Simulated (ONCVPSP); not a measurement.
Cutoff test, At (Z = 85), ONCV

ONCVPSP 4.0.1 input, shortened (lines: element, Z, core and valence counts, functional; n l f; lmax; l rc ep ncon nbas qcut; lloc lpopt rc5 dvloc0; l nproj debl; icmod fcfact rcfact), PBEsol, scalar-relativistic:

```
  At 85.00   10    5  -116133      upf
    1    0    2.00
    2    0    2.00
    2    1    6.00
    3    0    2.00
    3    1    6.00
    3    2   10.00
    4    0    2.00
    4    1    6.00
    4    2   10.00
    4    3   14.00
    5    0    2.00
    5    1    6.00
    5    2   10.00
    6    0    1.75
    6    1    5.25
    2
    0    1.00    0.00    4    8    9.00
    1    0.92    0.00    4    9   11.10
    2    1.38    0.00    4    8    9.80
    4    4    0.80    0.00
    0    2    3.50
    1    2    0.80
    2    1    3.90
    0    0.00    0.00
```

Q: For each optimised wave give the share of its norm inside rc, the residual kinetic energy above qcut (Ha) and the cutoffs (Ha) for errors of 10, 1, 0.1 and 0.01 mHa per electron.

A:

```json
{"wave": "5s", "norm inside rc": "0.815", "residual KE": "3.5e-03", "10 mHa": "36.2", "1 mHa": "94.8", "0.1 mHa": "174.1", "0.01 mHa": "236.3"}
{"wave": "6s", "norm inside rc": "0.065", "residual KE": "1.8e-03", "10 mHa": "33.9", "1 mHa": "44.1", "0.1 mHa": "108.7", "0.01 mHa": "183.2"}
{"wave": "5p", "norm inside rc": "0.565", "residual KE": "4.2e-04", "10 mHa": "47.6", "1 mHa": "57.8", "0.1 mHa": "123.2", "0.01 mHa": "296.5"}
{"wave": "6p", "norm inside rc": "0.041", "residual KE": "1.3e-04", "10 mHa": "36.2", "1 mHa": "49.7", "0.1 mHa": "78.5", "0.01 mHa": "382.6"}
{"wave": "5d", "norm inside rc": "0.772", "residual KE": "2.7e-07", "10 mHa": "24.7", "1 mHa": "30.8", "0.1 mHa": "35.9", "0.01 mHa": "39.9"}
```

The occupied waves need 95 Ha and 174 Ha for 1 and 0.1 mHa.

Time and hardware: the ONCVPSP run behind this took 3.6 s (wall time) on one thread (processor not recorded).
